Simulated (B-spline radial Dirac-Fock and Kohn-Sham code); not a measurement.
## How the binding energies of U⁴⁹⁺ add up

System: U⁴⁹⁺, configuration [Kr] 4d7; nuclear rms radius 5.8571 fm (A = 238).

Level of theory: ΔSCF Dirac-Fock with Breit, self-energy and vacuum polarisation, finite nucleus, configuration average; an atomic code on a B-spline grid. Correlation and solid-state effects are left out. Energies are counted from the vacuum level. Not every subshell is listed.

All terms are in eV, carry their sign (relaxation lowers the binding energy) and add up to the binding energy; ⟨r⟩ is the mean radius of the orbital in the initial state.

```csv
subshell,−ε (Koopmans),relaxation,Breit,self-energy,vacuum polarisation,binding energy,⟨r⟩ (bohr)
1s,118850.3,-71.67,-481.70,-341.30,85.15,118040.8,0.014
2s,24344.1,-30.70,-61.05,-55.80,13.41,24209.9,0.057
2p1/2,23535.1,-36.29,-99.87,-4.88,1.56,23395.6,0.046
2p3/2,19702.7,-30.49,-54.08,-5.13,-0.40,19612.6,0.056
3s,7971.5,-8.88,-13.06,-13.38,3.20,7939.3,0.146
3p1/2,7609.9,-10.01,-21.25,-1.53,0.42,7577.6,0.137
3p3/2,6698.2,-8.14,-11.12,-1.42,-0.12,6677.4,0.154
3d5/2,5952.1,-9.92,-6.52,0.36,-0.13,5935.9,0.138
4s,3562.6,-1.50,-4.07,-4.21,1.01,3553.8,0.299
4p1/2,3395.0,-1.65,-6.46,-0.47,0.13,3386.5,0.294
4p3/2,3106.5,-1.32,-3.30,-0.45,-0.04,3101.4,0.321
4d,2819.8,-1.44,-2.13,0.16,-0.04,2816.3,0.316
```

For the deepest level, K (1s), the Breit terms make up -0.408 % of the binding energy, QED -0.217 % and orbital relaxation -0.061 %.

Spin-orbit splittings: 2p 3783.0 eV, 3p 900.2 eV, 4p 285.1 eV.

Going to the tabulated ground configuration of the next ion removes an electron from N4,5 (4d), computed at 2816.3 eV. NIST lists 2794 ± 4 eV as the ionisation energy of this species (theoretical), -22.31 eV from the computed value. Where a p, d or f shell is open in either ion the computed value averages over both j values and all terms, while the table refers to the lowest levels; that difference holds spin-orbit splitting (largest in heavy or highly charged ions), term energies where several electrons share open shells, and correlation, and it can reach 10 % or more.
